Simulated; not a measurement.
Task: Isoelectronic series with 59 electrons, all held in the configuration [Xe] 4f3 6s2, which need not be the ground one along the series. Calculated with a radial shooting solver on a logarithmic mesh with Libxc functionals: scalar-relativistic Kohn-Sham, BLYP, spin-polarised, spherical densities, point nucleus; open shells are filled with parallel spins first (spin-orbit coupling, left out, can overturn this in heavy ions). Total energies (hartree) and mean radii <r> (bohr):

| ion | E (hartree) | 4f up | 6s down |
|---|---|---|---|
| Pr | -9238.1350 | 1.185 | 4.535 |
| Sm3+ | -10425.2476 | 0.8024 | 2.954 |
| Tb6+ | -11696.7893 | 0.6649 | 2.338 |
| Er9+ | -13054.2488 | 0.5789 | 1.971 |
| Lu12+ | -14499.5333 | 0.5169 | 1.717 |
| W15+ | -16034.8624 | 0.4690 | 1.528 |
| Ir18+ | -17662.7631 | 0.4304 | 1.378 |
| Hg21+ | -19386.0935 | 0.3984 | 1.257 |
| Bi24+ | -21208.0849 | 0.3712 | 1.156 |
| Rn27+ | -23132.3993 | 0.3478 | 1.070 |
| Ac30+ | -25163.2051 | 0.3273 | 0.9954 |
| Am36+ | -29564.1251 | 0.2932 | 0.8724 |
| Cf39+ | -31946.1685 | 0.2788 | 0.8208 |
| Md42+ | -34458.9687 | 0.2658 | 0.7741 |
| Rf45+ | -37111.5517 | 0.2540 | 0.7318 |
| Bh48+ | -39914.8647 | 0.2432 | 0.6929 |
| Ds51+ | -42882.4418 | 0.2333 | 0.6571 |

Estimate the row of U33+.

Result: E (hartree) -27305.2770; 4f up 0.3093; 6s down 0.9302.

Run times: 18 timed runs behind this took 0.35 to 0.4 s of wall time each (median 0.39 s), on one thread (processor not recorded).
